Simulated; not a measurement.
Steps of a relaxation of C$_{2}$H$_{9}$AlOSi with RKS PBE-D4/def2-SVP.

```sh
$ dft run in.yaml --threads 4 --pin off --events-out ev --progress --plain --max-ram 10444MiB
```

```yaml
crystal:
  periodic: [false, false, false]
  atoms:
    - {symbol: C, position_ang: [-1.097800, 0.889500, 0.488600]}
    - {symbol: C, position_ang: [0.151600, 0.137400, 0.349500]}
    - {symbol: Al, position_ang: [1.655100, 1.249100, 0.997100]}
    - {symbol: O, position_ang: [0.489900, -0.164200, -1.005100]}
    - {symbol: Si, position_ang: [-0.239600, -1.736800, -1.422600]}
    - {symbol: H, position_ang: [-1.313100, 1.253100, 1.531300]}
    - {symbol: H, position_ang: [-1.980100, 0.312400, 0.163600]}
    - {symbol: H, position_ang: [-1.073200, 1.859200, -0.169800]}
    - {symbol: H, position_ang: [0.141200, -0.727700, 1.071900]}
    - {symbol: H, position_ang: [2.028200, 2.639700, 0.327300]}
    - {symbol: H, position_ang: [2.553100, 0.740600, 2.267200]}
    - {symbol: H, position_ang: [0.397500, -2.758500, -0.548600]}
    - {symbol: H, position_ang: [-0.001300, -1.997900, -2.831700]}
    - {symbol: H, position_ang: [-1.724400, -1.725200, -1.189600]}
basis:
  gaussian: {orbitals: def2-SVP}
hamiltonian: {xc: pbe, dispersion: d4}
relax: {f_tol: 0.03, max_steps: 200}
```

Positions (Å) and forces (eV/Å) along the path, 9 of 16 steps:

```xyz
14
step=1 energy=-18720.7453 eV
C    -1.098    0.889    0.489   -1.568    2.504   -0.674
C     0.152    0.137    0.349    1.586    0.153    1.308
Al    1.655    1.249    0.997    0.669   -0.125    0.442
O     0.490   -0.164   -1.005   -0.901   -2.117   -0.722
Si   -0.240   -1.737   -1.423    0.456    1.647    0.792
H    -1.313    1.253    1.531    0.181   -0.301   -0.260
H    -1.980    0.312    0.164   -0.414   -0.074   -0.102
H    -1.073    1.859   -0.170   -0.107   -1.298    0.810
H     0.141   -0.728    1.072   -0.054   -0.289   -0.550
H     2.028    2.640    0.327   -0.035    0.164   -0.149
H     2.553    0.741    2.267   -0.165    0.090   -0.239
H     0.398   -2.759   -0.549    0.097   -0.249    0.123
H    -0.001   -1.998   -2.832    0.255   -0.122   -0.859
H    -1.724   -1.725   -1.190   -0.001    0.017    0.079
14
step=3 energy=-18721.1426 eV
C    -1.200    0.977    0.499   -0.046   -0.298    0.053
C     0.106    0.180    0.450   -0.091    0.086    0.275
Al    1.742    1.214    0.988   -0.038   -0.049   -0.146
O     0.433   -0.233   -0.913    0.036    0.116    0.053
Si   -0.176   -1.731   -1.398    0.040   -0.102   -0.122
H    -1.432    1.279    1.543    0.018    0.002    0.011
H    -2.075    0.392    0.132    0.065   -0.003    0.004
H    -1.141    1.891   -0.113    0.051    0.224   -0.142
H    -0.001   -0.734    1.095   -0.006    0.116   -0.028
H     2.086    2.579    0.214   -0.033   -0.059    0.011
H     2.699    0.681    2.158    0.037   -0.023   -0.008
H     0.463   -2.832   -0.584   -0.024   -0.001   -0.043
H     0.150   -1.903   -2.858   -0.011    0.035    0.115
H    -1.667   -1.790   -1.183    0.002   -0.044   -0.033
14
step=5 energy=-18721.2071 eV
C    -1.270    1.015    0.509    0.122    0.059    0.051
C     0.022    0.209    0.574   -0.112    0.251    0.117
Al    1.741    1.176    0.968    0.071   -0.354   -0.234
O     0.411   -0.218   -0.775    0.172   -0.058    0.118
Si   -0.113   -1.718   -1.365    0.006   -0.028   -0.036
H    -1.570    1.328    1.533   -0.039    0.026   -0.042
H    -2.106    0.421    0.078   -0.031    0.023   -0.012
H    -1.139    1.929   -0.112   -0.064   -0.089    0.064
H    -0.123   -0.682    1.232    0.002   -0.048   -0.019
H     2.053    2.507    0.134   -0.047    0.048    0.057
H     2.883    0.505    1.901   -0.162    0.078   -0.097
H     0.512   -2.854   -0.595    0.039    0.022    0.007
H     0.297   -1.778   -2.807    0.013    0.014    0.031
H    -1.610   -1.870   -1.246    0.030    0.057   -0.004
14
step=9 energy=-18721.5080 eV
C    -1.402    1.064    0.544    0.085   -0.104   -0.062
C    -0.159    0.259    0.851    0.061    0.327    0.240
Al    1.708    0.904    0.616    0.268    0.198    0.482
O     0.552   -0.187   -0.439   -0.429   -0.492   -0.531
Si    0.101   -1.630   -1.258    0.000    0.057    0.003
H    -1.820    1.432    1.506    0.010   -0.014   -0.034
H    -2.202    0.477    0.037   -0.003    0.016    0.013
H    -1.174    1.951   -0.082   -0.012   -0.017    0.037
H    -0.360   -0.646    1.463    0.027   -0.017   -0.046
H     1.924    2.347   -0.046   -0.003   -0.037   -0.027
H     2.909    0.054    1.279   -0.090    0.049   -0.108
H     0.669   -2.818   -0.533    0.005    0.019   -0.012
H     0.642   -1.536   -2.656    0.008   -0.003    0.061
H    -1.401   -1.702   -1.253    0.073    0.019   -0.017
14
step=12 energy=-18721.5416 eV
C    -1.405    1.077    0.578   -0.008   -0.003   -0.008
C    -0.152    0.286    0.848    0.047    0.027    0.032
Al    1.709    0.920    0.621    0.012    0.034    0.022
O     0.486   -0.170   -0.484   -0.040   -0.005   -0.007
Si    0.097   -1.640   -1.262   -0.036   -0.067   -0.044
H    -1.830    1.407    1.549   -0.001   -0.001   -0.010
H    -2.187    0.480    0.058   -0.052    0.023   -0.002
H    -1.202    1.986   -0.024   -0.011   -0.004    0.002
H    -0.337   -0.623    1.458    0.003   -0.034   -0.005
H     1.939    2.352   -0.056    0.000   -0.001   -0.003
H     2.902    0.027    1.205    0.014   -0.021   -0.008
H     0.611   -2.804   -0.461   -0.004    0.023    0.008
H     0.753   -1.584   -2.607    0.013   -0.005    0.005
H    -1.399   -1.742   -1.394    0.062    0.034    0.020
14
step=13 energy=-18721.5443 eV
C    -1.415    1.080    0.596    0.015    0.000   -0.013
C    -0.155    0.288    0.841   -0.022    0.003    0.031
Al    1.705    0.916    0.603    0.033    0.026   -0.013
O     0.466   -0.155   -0.502   -0.002    0.047   -0.004
Si    0.109   -1.640   -1.264   -0.042   -0.077    0.007
H    -1.829    1.397    1.577    0.010   -0.002   -0.004
H    -2.205    0.493    0.078   -0.027    0.005    0.002
H    -1.221    1.999    0.006   -0.003   -0.005    0.000
H    -0.332   -0.627    1.444   -0.004   -0.033   -0.012
H     1.936    2.353   -0.061    0.008    0.012    0.003
H     2.899   -0.004    1.142    0.007   -0.004    0.008
H     0.576   -2.782   -0.399   -0.016    0.040   -0.046
H     0.836   -1.619   -2.578   -0.028   -0.010    0.050
H    -1.382   -1.728   -1.454    0.070   -0.001   -0.011
14
step=14 energy=-18721.5456 eV
C    -1.418    1.082    0.608    0.016    0.001   -0.003
C    -0.156    0.289    0.837   -0.053   -0.006    0.020
Al    1.704    0.918    0.591    0.022    0.012    0.002
O     0.455   -0.146   -0.514    0.015    0.016   -0.018
Si    0.111   -1.642   -1.263   -0.006   -0.064   -0.039
H    -1.819    1.398    1.594    0.010    0.001   -0.003
H    -2.219    0.500    0.099    0.000   -0.003    0.005
H    -1.231    2.002    0.017    0.001   -0.005    0.002
H    -0.329   -0.632    1.433   -0.002   -0.012   -0.008
H     1.935    2.362   -0.056    0.005    0.002   -0.002
H     2.898   -0.012    1.118   -0.002    0.004   -0.002
H     0.553   -2.775   -0.373   -0.030    0.053   -0.032
H     0.874   -1.647   -2.557   -0.028    0.006    0.061
H    -1.371   -1.727   -1.504    0.053   -0.005    0.016
14
step=15 energy=-18721.5463 eV
C    -1.420    1.082    0.614    0.002   -0.007    0.005
C    -0.157    0.286    0.832   -0.031   -0.005   -0.002
Al    1.702    0.920    0.587    0.005   -0.010   -0.001
O     0.450   -0.139   -0.524    0.009    0.000   -0.012
Si    0.114   -1.641   -1.266    0.001   -0.028   -0.005
H    -1.806    1.403    1.605    0.005    0.000   -0.007
H    -2.231    0.501    0.118    0.016    0.001    0.007
H    -1.236    1.999    0.019    0.002   -0.005    0.003
H    -0.328   -0.641    1.421    0.002    0.009   -0.006
H     1.936    2.368   -0.053   -0.004   -0.002    0.001
H     2.898   -0.012    1.105   -0.006    0.006   -0.004
H     0.527   -2.765   -0.354    0.000    0.029   -0.020
H     0.902   -1.661   -2.544   -0.025    0.003    0.045
H    -1.363   -1.729   -1.530    0.023    0.010   -0.003
14
step=16 energy=-18721.5466 eV
C    -1.420    1.081    0.617   -0.003   -0.008    0.005
C    -0.158    0.283    0.831    0.001    0.003    0.000
Al    1.701    0.919    0.584   -0.006   -0.008   -0.003
O     0.448   -0.136   -0.528   -0.008   -0.006    0.002
Si    0.113   -1.641   -1.265    0.020    0.015   -0.006
H    -1.799    1.407    1.609    0.001   -0.001   -0.009
H    -2.235    0.500    0.128    0.011    0.006    0.004
H    -1.237    1.995    0.017    0.001   -0.003    0.002
H    -0.329   -0.646    1.416    0.002    0.007   -0.006
H     1.930    2.369   -0.052   -0.001   -0.002    0.003
H     2.899   -0.014    1.096   -0.003    0.003   -0.001
H     0.520   -2.757   -0.344   -0.010    0.001   -0.005
H     0.913   -1.667   -2.532   -0.008   -0.004    0.008
H    -1.360   -1.722   -1.547    0.004   -0.005    0.005
```

Run time 27 s (4 threads of an Arm Neoverse V1 on a shared host); peak host memory 0.17 GiB.
